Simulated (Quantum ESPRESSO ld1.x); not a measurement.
All-electron atom: Ra V in [Hg] 6p4 (the NIST ground configuration). Method: non-relativistic Kohn-Sham, PBEsol, spin-unpolarised, spherical densities, point nucleus; relativity is left out, which matters for an element this heavy; computed with ld1.x of Quantum ESPRESSO 7.5.

Unscreened Slater integrals over Kohn-Sham orbitals (hartree). Empty in this configuration: 5f, 6d, 7s.

integral      value
F0(7s,7s)   0.24954
F0(7s,6d)   0.28249
G2(7s,6d)  0.067189
F0(7s,5f)   0.30993
G3(7s,5f)  0.024710
F0(7s,6p)   0.29772
G1(7s,6p)  0.028556
F0(7s,6s)   0.30288
G0(7s,6s)  0.018007
F0(6d,6d)   0.35426
F2(6d,6d)   0.19441
F4(6d,6d)   0.13299
F0(6d,5f)   0.41512
F2(6d,5f)   0.16539
F4(6d,5f)  0.095608
G1(6d,5f)   0.10737
G3(6d,5f)  0.082448
G5(6d,5f)  0.062835
F0(6d,6p)   0.39154
F2(6d,6p)   0.20271
G1(6d,6p)   0.23458
G3(6d,6p)   0.14959
F0(6d,6s)   0.40324
G2(6d,6s)   0.15797
F0(5f,5f)   0.58637
F2(5f,5f)   0.29315
F4(5f,5f)   0.19028
F6(5f,5f)   0.13908
F0(5f,6p)   0.49624
F2(5f,6p)   0.23241
G2(5f,6p)   0.16381
G4(5f,6p)   0.12085
F0(5f,6s)   0.52984
G3(5f,6s)   0.16453
F0(6p,6p)   0.45146
F2(6p,6p)   0.25008
F0(6p,6s)   0.47266
G1(6p,6s)   0.32618
F0(6s,6s)   0.49855

Derived for the open shells (J is the average intra-shell exchange parameter used in DFT+U). 6p: J = F2/5 = 0.05002 hartree.

The run behind this needed 1.3 s on one thread (processor not recorded).
